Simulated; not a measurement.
Relaxation of [Al(OH)3]+ (intended: bonds 3 Al–O, 3 H–O; every atom displaced at random, sigma 0.30 A). Method: PBE0/def2-TZVP, unrestricted.

Input:
```yaml
crystal:
  periodic: [false, false, false]
  atoms:
    - { symbol: Al, position_ang: [0.3538, 0.1272, -0.5159] }
    - { symbol: O, position_ang: [-1.0189, -1.8581, -0.1531] }
    - { symbol: H, position_ang: [-1.7971, -1.5223, -0.3733] }
    - { symbol: O, position_ang: [-0.8393, 1.5272, -1.098] }
    - { symbol: H, position_ang: [0.1707, 2.2868, -1.1071] }
    - { symbol: O, position_ang: [1.4198, -0.3824, 1.1811] }
    - { symbol: H, position_ang: [1.7109, -0.1783, 2.0663] }
basis:
  gaussian: { orbitals: def2-TZVP }
hamiltonian:
  xc: pbe0
total_charge: 1
magnetization:
  spin_polarized: true
  initial_magnetization: 1
relax:
  f_tol: 0.004
  max_steps: 150
  escape_saddle: false
```

Output:

```
[...]
these checks for a lower state are left out or cut short: starts, cluster_reference, orbital_swaps, neighbouring_geometries, increment
integrals: 0.05 GiB planned
864 factors; their error is unknown
mean field: 0.69 GiB planned
mean field evaluation 160: about -12774.1614 eV, gradient 1.5e-4 eV
mean field -12774.16137819 eV, -469.4417720109 hartree, gradient 2.0e-5 eV, S^2 0.759243; 0 other end points of the search recorded, 0 dependent functions left out
the calculation of the forces begins
reference -12774.16140684 eV, -469.4417730639 hartree; 20, 19 occupied and 128, 129 virtual orbitals, 864 factors
relax step  13: F+E_penalty+E_count = -12774.16137819 eV  Δ(F+E_penalty+E_count) = +4.753e-3 eV  max|allowed force component| = 3.258e-1 eV/Å  Δτ_max = 0.2000 Å  (49 SCF iters, rejected (line search))
these checks for a lower state are left out or cut short: starts, cluster_reference, orbital_swaps, neighbouring_geometries, increment
integrals: 0.05 GiB planned
864 factors; their error is unknown
mean field: 0.68 GiB planned
mean field -12774.17421870 eV, -469.4422438911 hartree, gradient 4.9e-5 eV, S^2 0.759253; 0 other end points of the search recorded, 0 dependent functions left out
the calculation of the forces begins
reference -12774.17424736 eV, -469.4422449443 hartree; 20, 19 occupied and 128, 129 virtual orbitals, 864 factors
relax step  14: F+E_penalty+E_count = -12774.17421870 eV  Δ(F+E_penalty+E_count) = -8.087e-3 eV  max|allowed force component| = 1.685e-1 eV/Å  Δτ_max = 0.0980 Å  (43 SCF iters, accepted)
these checks for a lower state are left out or cut short: starts, cluster_reference, orbital_swaps, neighbouring_geometries, increment
integrals: 0.05 GiB planned
864 factors; their error is unknown
mean field: 0.68 GiB planned
mean field -12774.17862257 eV, -469.4424057301 hartree, gradient 5.7e-5 eV, S^2 0.759281; 0 other end points of the search recorded, 0 dependent functions left out
the calculation of the forces begins
reference -12774.17865126 eV, -469.4424067847 hartree; 20, 19 occupied and 128, 129 virtual orbitals, 864 factors
relax step  15: F+E_penalty+E_count = -12774.17862257 eV  Δ(F+E_penalty+E_count) = -4.404e-3 eV  max|allowed force component| = 5.234e-2 eV/Å  Δτ_max = 0.0680 Å  (43 SCF iters, accepted)
these checks for a lower state are left out or cut short: starts, cluster_reference, orbital_swaps, neighbouring_geometries, increment
integrals: 0.05 GiB planned
864 factors; their error is unknown
mean field: 0.68 GiB planned
mean field -12774.17890906 eV, -469.4424162584 hartree, gradient 1.4e-5 eV, S^2 0.759283; 0 other end points of the search recorded, 0 dependent functions left out
the calculation of the forces begins
reference -12774.17893774 eV, -469.4424173123 hartree; 20, 19 occupied and 128, 129 virtual orbitals, 864 factors
relax step  16: F+E_penalty+E_count = -12774.17890906 eV  Δ(F+E_penalty+E_count) = -2.865e-4 eV  max|allowed force component| = 2.824e-2 eV/Å  Δτ_max = 0.0110 Å  (42 SCF iters, accepted)
these checks for a lower state are left out or cut short: starts, cluster_reference, orbital_swaps, neighbouring_geometries, increment
integrals: 0.05 GiB planned
864 factors; their error is unknown
mean field: 0.68 GiB planned
mean field evaluation 192: about -12774.1790 eV, gradient 1.3e-5 eV
mean field -12774.17899278 eV, -469.4424193352 hartree, gradient 1.3e-5 eV, S^2 0.759277; 0 other end points of the search recorded, 0 dependent functions left out
the calculation of the forces begins
reference -12774.17902146 eV, -469.4424203892 hartree; 20, 19 occupied and 128, 129 virtual orbitals, 864 factors
relax step  17: F+E_penalty+E_count = -12774.17899278 eV  Δ(F+E_penalty+E_count) = -8.373e-5 eV  max|allowed force component| = 1.837e-2 eV/Å  Δτ_max = 0.0097 Å  (45 SCF iters, accepted)
these checks for a lower state are left out or cut short: starts, cluster_reference, orbital_swaps, neighbouring_geometries, increment
integrals: 0.05 GiB planned
864 factors; their error is unknown
mean field: 0.68 GiB planned
mean field -12774.17917334 eV, -469.4424259707 hartree, gradient 1.5e-5 eV, S^2 0.759297; 0 other end points of the search recorded, 0 dependent functions left out
the calculation of the forces begins
reference -12774.17920200 eV, -469.4424270237 hartree; 20, 19 occupied and 128, 129 virtual orbitals, 864 factors
relax step  18: F+E_penalty+E_count = -12774.17917334 eV  Δ(F+E_penalty+E_count) = -1.806e-4 eV  max|allowed force component| = 2.583e-2 eV/Å  Δτ_max = 0.0167 Å  (45 SCF iters, accepted)
these checks for a lower state are left out or cut short: starts, cluster_reference, orbital_swaps, neighbouring_geometries, increment
integrals: 0.05 GiB planned
864 factors; their error is unknown
mean field: 0.69 GiB planned
mean field -12774.17872700 eV, -469.4424095679 hartree, gradient 1.7e-5 eV, S^2 0.759272; 0 other end points of the search recorded, 0 dependent functions left out
the calculation of the forces begins
reference -12774.17875566 eV, -469.4424106211 hartree; 20, 19 occupied and 128, 129 virtual orbitals, 864 factors
relax step  19: F+E_penalty+E_count = -12774.17872700 eV  Δ(F+E_penalty+E_count) = +4.463e-4 eV  max|allowed force component| = 1.593e-1 eV/Å  Δτ_max = 0.0183 Å  (45 SCF iters, rejected (line search))
these checks for a lower state are left out or cut short: starts, cluster_reference, orbital_swaps, neighbouring_geometries, increment
integrals: 0.05 GiB planned
864 factors; their error is unknown
mean field: 0.68 GiB planned
mean field -12774.17919683 eV, -469.4424268340 hartree, gradient 1.8e-5 eV, S^2 0.759288; 0 other end points of the search recorded, 0 dependent functions left out
the calculation of the forces begins
reference -12774.17922549 eV, -469.4424278870 hartree; 20, 19 occupied and 128, 129 virtual orbitals, 864 factors
relax step  20: F+E_penalty+E_count = -12774.17919683 eV  Δ(F+E_penalty+E_count) = -2.349e-5 eV  max|allowed force component| = 3.796e-2 eV/Å  Δτ_max = 0.0073 Å  (43 SCF iters, accepted)
these checks for a lower state are left out or cut short: starts, cluster_reference, orbital_swaps, neighbouring_geometries, increment
integrals: 0.05 GiB planned
864 factors; their error is unknown
mean field: 0.68 GiB planned
mean field -12774.17923572 eV, -469.4424282631 hartree, gradient 1.8e-5 eV, S^2 0.759272; 0 other end points of the search recorded, 0 dependent functions left out
the calculation of the forces begins
reference -12774.17926437 eV, -469.4424293159 hartree; 20, 19 occupied and 128, 129 virtual orbitals, 864 factors
relax step  21: F+E_penalty+E_count = -12774.17923572 eV  Δ(F+E_penalty+E_count) = -3.889e-5 eV  max|allowed force component| = 1.629e-2 eV/Å  Δτ_max = 0.0049 Å  (44 SCF iters, accepted)
these checks for a lower state are left out or cut short: starts, cluster_reference, orbital_swaps, neighbouring_geometries, increment
integrals: 0.05 GiB planned
864 factors; their error is unknown
mean field: 0.68 GiB planned
mean field evaluation 224: about -12774.1792 eV, gradient 2.6e-5 eV
mean field -12774.17923982 eV, -469.4424284138 hartree, gradient 1.2e-5 eV, S^2 0.759276; 0 other end points of the search recorded, 0 dependent functions left out
the calculation of the forces begins
reference -12774.17926847 eV, -469.4424294667 hartree; 20, 19 occupied and 128, 129 virtual orbitals, 864 factors
relax step  22: F+E_penalty+E_count = -12774.17923982 eV  Δ(F+E_penalty+E_count) = -4.101e-6 eV  max|allowed force component| = 3.811e-3 eV/Å  Δτ_max = 0.0011 Å  (35 SCF iters, accepted)
integrals: 0.05 GiB planned
864 factors; their error is unknown
mean field: 0.68 GiB planned
mean field evaluation 256: about -12774.0432 eV, gradient 2.1e0 eV
mean field -12774.17923982 eV, -469.4424284138 hartree, gradient 1.3e-5 eV, S^2 0.759276; 3 other end points of the search recorded, 0 dependent functions left out
the calculation of the forces begins
reference -12774.17926847 eV, -469.4424294667 hartree; 20, 19 occupied and 128, 129 virtual orbitals, 864 factors
Total energy: -12774.17926847 eV, -469.4424294667 hartree
Atom 0 at     0.006771     0.227440    -0.248106 Å, force     0.000201    -0.000169    -0.002631 eV/Å
Atom 1 at    -0.720844    -1.333983    -0.277542 Å, force     0.001807     0.003559    -0.001742 eV/Å
Atom 2 at    -1.291707    -1.847869     0.310365 Å, force    -0.001344    -0.001529     0.002150 eV/Å
Atom 3 at    -0.304677     1.565961    -1.097610 Å, force    -0.000026    -0.003811     0.002443 eV/Å
Atom 4 at    -0.005368     2.430200    -1.369303 Å, force     0.000308     0.001322    -0.000038 eV/Å
Atom 5 at     1.142759    -0.395656     0.874778 Å, force    -0.000588     0.000273     0.000916 eV/Å
Atom 6 at     1.172965    -0.645993     1.807417 Å, force    -0.000357     0.000354    -0.001098 eV/Å
Dipole moment:    -0.063176    -0.106140     0.592589 e Å
```

Vibrations at the relaxed geometry, end of the output:

```
the calculation of the forces begins
reference -12774.17912384 eV, -469.4424241514 hartree; 20, 19 occupied and 128, 129 virtual orbitals, 864 factors
Total energy: -12774.17927011 eV, -469.4424295267 hartree
Atom 0 at     0.006771     0.227440    -0.248106 Å, force     0.000243    -0.000234    -0.002604 eV/Å
Atom 1 at    -0.720844    -1.333983    -0.277542 Å, force     0.001839     0.003655    -0.001766 eV/Å
Atom 2 at    -1.291707    -1.847869     0.310365 Å, force    -0.001339    -0.001509     0.002160 eV/Å
Atom 3 at    -0.304677     1.565961    -1.097610 Å, force    -0.000077    -0.003820     0.002428 eV/Å
Atom 4 at    -0.005369     2.430200    -1.369303 Å, force     0.000300     0.001321    -0.000044 eV/Å
Atom 5 at     1.142759    -0.395656     0.874778 Å, force    -0.000599     0.000227     0.000922 eV/Å
Atom 6 at     1.172966    -0.645993     1.807417 Å, force    -0.000367     0.000360    -0.001095 eV/Å
Dipole moment:    -0.063173    -0.106140     0.592591 e Å
Vibrations: 171.76 183.16 210.32 240.87 290.00 312.13 351.48 493.50 516.42 662.48 716.57 1099.09 3810.20 3837.95 3990.19 cm⁻¹, zero-point energy 1.046807 eV
```

Outcome: the intended bonds are there; minimum. Another start of this set ends 6.37 kJ/mol lower at this level (same bonds; that end against this one: another conformation or arrangement; C1). <S²> = 0.76. Bonds are judged by distance (1.2 times the sum of covalent radii, 1.32 for bridging hydrogen, 1.5 where pieces are held stiffly; atoms across a flat four-ring of two O, N, S or halogen bridges, and doubly bridged s-block atoms, are not joined).
